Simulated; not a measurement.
Results of a calculation; reference values are marked as such.
Bi, configuration [Hg] 6p3. Level of theory: Dirac Kohn-Sham, LDA (Slater exchange, VWN5 correlation), spin-unpolarised, spherical densities, finite nucleus; open shells fill j = l - 1/2 first; Fermi nuclear charge, rms radius 5.5211 fm (a radial shooting solver on a logarithmic mesh with Libxc functionals).

Normalised radial functions P(r) = r R(r) (large component), r in bohr:

```
   r/bohr * 6s1/2, o 6p3/2 (the largest magnitude, 0.782, reaches the edge; | marks zero, & curves that meet)
   0.0018                             o *
 0.002862                             o *
 0.004588                             o  *
 0.007298                             |o *
  0.01161                             |o*
  0.01861                             * o
  0.02959                          *  |  o
  0.04707                         *   |  o
  0.07546                            o*
     0.12                         o   |     *
   0.1909                            o*
    0.306                    *        |     o
   0.4866                            o|     *
    0.774                    o        |           *
    1.241               *             | o
    1.973  *                          |                 o
    3.139              *              |                   o
    5.032                          *  |         o
    8.003                             * o
```

6s1/2: eigenvalue -14.108 eV, 5 radial nodes at r = 0.0184, 0.0741, 0.191, 0.429, 0.986 bohr, <r> = 2.18 bohr, 90 % of the charge inside 3.20 bohr. 6p3/2: eigenvalue -3.895 eV, 4 radial nodes at r = 0.0707, 0.201, 0.476, 1.18 bohr, <r> = 3.24 bohr, 90 % of the charge inside 4.95 bohr.

Timing: the run behind this took 0.25 s (wall time) on one thread (processor not recorded).
